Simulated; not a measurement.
Candidate structures and what became of them. WO(OH)4. Multiplicity 1 throughout.

Level of theory: PBE0/def2-TZVP with def2 ECPs, restricted.

```tsv
	start	first stationary point	final structure	point group	ΔE (kcal/mol)
A	pentagonal planar	minimum	same bonds, square pyramidal	C1	0.0
B	trigonal bipyramidal	minimum	same bonds, square pyramidal	C1	0.0
C	trigonal bipyramidal	minimum	same bonds, distorted trigonal bipyramidal; against B: sorted bond angles differing by up to 24°	Cs	5.3
D	square pyramidal	first-order saddle (Cs; square pyramidal; against the end: another conformation, H–O–W–O torsions 4/38/60° against 0/5/16/48/52/55°)	same bonds, square pyramidal	C1	0.0
E	pentagonal planar	minimum	same bonds, square pyramidal	C1	0.0
```

A symmetric start tends to keep its symmetry and may stop on a saddle point; such points were followed down their imaginary modes. ΔE is the electronic energy of the final structure above the lowest one found. Bonds are judged by distance (1.2 times the sum of covalent radii, 1.32 for bridging hydrogen, 1.5 where pieces are held stiffly; atoms across a flat four-ring of two O, N, S or halogen bridges, and doubly bridged s-block atoms, are not joined). An optimiser finds the nearest stationary point, so a lower structure may exist.
Spin–orbit coupling is left out, which matters for heavy atoms.
